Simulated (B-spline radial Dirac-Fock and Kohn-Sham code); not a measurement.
## Form factor and incoherent scattering function of Sn⁸⁺

System: Sn⁸⁺ in the configuration [Kr] 4d6.

Model: Dirac-Fock densities. Program: a radial B-spline solver. f₀ is the Fourier transform of the spherical electron density, S the Waller-Hartree incoherent function, and s = sin θ/λ. The electron scattering factor follows from the Mott-Bethe formula f_e = 0.023934 Å⁻¹·(Z − f₀)/s².

```tsv
s (Å⁻¹)	f₀	S	f_e (Å)
0	42.000	0.000	–
0.09	41.123	0.815	26.229
0.11	40.704	1.194	18.387
0.12	40.467	1.405	15.844
0.14	39.942	1.867	12.281
0.17	39.039	2.641	9.078
0.19	38.369	3.197	7.711
0.22	37.282	4.074	6.289
0.26	35.716	5.282	5.057
0.3	34.072	6.497	4.236
0.35	31.988	7.980	3.519
0.4	29.952	9.402	2.999
0.47	27.303	11.280	2.459
0.54	24.979	13.037	2.054
0.63	22.504	15.134	1.658
0.73	20.348	17.244	1.332
0.84	18.499	19.275	1.069
0.97	16.720	21.298	0.847
1.13	14.802	23.348	0.660
1.31	12.806	25.281	0.519
1.51	10.805	27.134	0.411
1.75	8.840	29.045	0.322
2.03	7.216	30.908	0.248
```

f₀ starts at the number of electrons, 42, and has fallen to half at s ≈ 0.70 Å⁻¹. The sum of ⟨r²⟩ over the electrons is 15.01 bohr². For an ion f_e diverges as s goes to zero, because of the net charge.

Values without a named source are computed, but for edge energies of neutral atoms, which are taken from tables.
